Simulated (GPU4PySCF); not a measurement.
Al2(mu-OH)2(OMe)4 (C4H14Al2O6), SMILES [Al]([OH])([O]C)[O]C.C[O][Al]([O]C)[OH] (of the two monomers; the molecule is their bridged dimer), neutral, multiplicity 1. Atoms are numbered in the order given.

```xyz
26

Al     1.3843    -0.1282    -0.0300
Al    -1.3842     0.1252     0.0301
O      0.1068     1.1979     0.0780
H      0.1629     2.0437    -0.3671
O      2.2115    -0.4469     1.4128
C      3.5757    -0.3708     1.7409
H      4.2118    -0.3120     0.8493
H      3.7730     0.5112     2.3617
H      3.8705    -1.2579     2.3121
O      2.2750     0.0045    -1.4676
C      1.8246     0.1636    -2.7895
H      2.3246     1.0197    -3.2568
H      2.0589    -0.7279    -3.3821
H      0.7395     0.3292    -2.8499
O     -0.1066    -1.2007    -0.0768
H     -0.1628    -2.0464     0.3686
O     -2.2762    -0.0069     1.4670
C     -1.8266    -0.1568     2.7902
H     -2.0713     0.7342     3.3792
H     -2.3185    -1.0163     3.2596
H     -0.7400    -0.3109     2.8531
O     -2.2096     0.4421    -1.4143
C     -3.5745     0.3757    -1.7414
H     -3.8701     1.2767    -2.2900
H     -3.7732    -0.4907    -2.3832
H     -4.2091     0.2953    -0.8504
```

Geometry optimised at ωB97X-D3(BJ)/def2-TZVP. The isomer is the one that the SMILES or the coordinates give; other isomers of the formula were not compared. The values are those of a single conformer.

Level of theory: CAM-B3LYP/def2-TZVPD (GPU4PySCF).

Mulliken values depend strongly on the basis, most of all with diffuse functions as here. Atomic charges (e):

```json
[
 {"atom": "Al1", "Mulliken": "0.43", "RESP (one stage)": "1.16", "meta-Löwdin": "1.27", "IAO": "1.35", "MBIS": "1.98"},
 {"atom": "Al2", "Mulliken": "0.44", "RESP (one stage)": "1.22", "meta-Löwdin": "1.27", "IAO": "1.35", "MBIS": "1.98"},
 {"atom": "O3", "Mulliken": "-0.28", "RESP (one stage)": "-0.75", "meta-Löwdin": "-0.73", "IAO": "-0.78", "MBIS": "-1.19"},
 {"atom": "H4", "Mulliken": "0.34", "RESP (one stage)": "0.43", "meta-Löwdin": "0.37", "IAO": "0.39", "MBIS": "0.55"},
 {"atom": "O5", "Mulliken": "-0.38", "RESP (one stage)": "-0.55", "meta-Löwdin": "-0.66", "IAO": "-0.70", "MBIS": "-0.90"},
 {"atom": "C6", "Mulliken": "-0.66", "RESP (one stage)": "0.04", "meta-Löwdin": "-0.10", "IAO": "-0.17", "MBIS": "0.05"},
 {"atom": "H7", "Mulliken": "0.27", "RESP (one stage)": "0.00", "meta-Löwdin": "0.10", "IAO": "0.12", "MBIS": "0.06"},
 {"atom": "H8", "Mulliken": "0.26", "RESP (one stage)": "0.05", "meta-Löwdin": "0.10", "IAO": "0.13", "MBIS": "0.06"},
 {"atom": "H9", "Mulliken": "0.26", "RESP (one stage)": "0.04", "meta-Löwdin": "0.10", "IAO": "0.13", "MBIS": "0.06"},
 {"atom": "O10", "Mulliken": "-0.31", "RESP (one stage)": "-0.55", "meta-Löwdin": "-0.66", "IAO": "-0.69", "MBIS": "-0.90"},
 {"atom": "C11", "Mulliken": "-0.68", "RESP (one stage)": "0.02", "meta-Löwdin": "-0.10", "IAO": "-0.17", "MBIS": "0.04"},
 {"atom": "H12", "Mulliken": "0.25", "RESP (one stage)": "0.05", "meta-Löwdin": "0.10", "IAO": "0.13", "MBIS": "0.06"},
 {"atom": "H13", "Mulliken": "0.24", "RESP (one stage)": "0.06", "meta-Löwdin": "0.10", "IAO": "0.13", "MBIS": "0.07"},
 {"atom": "H14", "Mulliken": "0.26", "RESP (one stage)": "-0.01", "meta-Löwdin": "0.09", "IAO": "0.12", "MBIS": "0.06"},
 {"atom": "O15", "Mulliken": "-0.28", "RESP (one stage)": "-0.74", "meta-Löwdin": "-0.73", "IAO": "-0.78", "MBIS": "-1.19"},
 {"atom": "H16", "Mulliken": "0.34", "RESP (one stage)": "0.42", "meta-Löwdin": "0.37", "IAO": "0.39", "MBIS": "0.55"},
 {"atom": "O17", "Mulliken": "-0.31", "RESP (one stage)": "-0.57", "meta-Löwdin": "-0.66", "IAO": "-0.69", "MBIS": "-0.90"},
 {"atom": "C18", "Mulliken": "-0.68", "RESP (one stage)": "0.02", "meta-Löwdin": "-0.10", "IAO": "-0.17", "MBIS": "0.04"},
 {"atom": "H19", "Mulliken": "0.24", "RESP (one stage)": "0.06", "meta-Löwdin": "0.10", "IAO": "0.13", "MBIS": "0.07"},
 {"atom": "H20", "Mulliken": "0.25", "RESP (one stage)": "0.06", "meta-Löwdin": "0.10", "IAO": "0.13", "MBIS": "0.06"},
 {"atom": "H21", "Mulliken": "0.26", "RESP (one stage)": "-0.01", "meta-Löwdin": "0.09", "IAO": "0.12", "MBIS": "0.06"},
 {"atom": "O22", "Mulliken": "-0.39", "RESP (one stage)": "-0.58", "meta-Löwdin": "-0.66", "IAO": "-0.70", "MBIS": "-0.90"},
 {"atom": "C23", "Mulliken": "-0.66", "RESP (one stage)": "0.04", "meta-Löwdin": "-0.10", "IAO": "-0.17", "MBIS": "0.05"},
 {"atom": "H24", "Mulliken": "0.26", "RESP (one stage)": "0.05", "meta-Löwdin": "0.10", "IAO": "0.13", "MBIS": "0.06"},
 {"atom": "H25", "Mulliken": "0.26", "RESP (one stage)": "0.05", "meta-Löwdin": "0.10", "IAO": "0.13", "MBIS": "0.06"},
 {"atom": "H26", "Mulliken": "0.27", "RESP (one stage)": "0.00", "meta-Löwdin": "0.10", "IAO": "0.12", "MBIS": "0.06"}
]
```
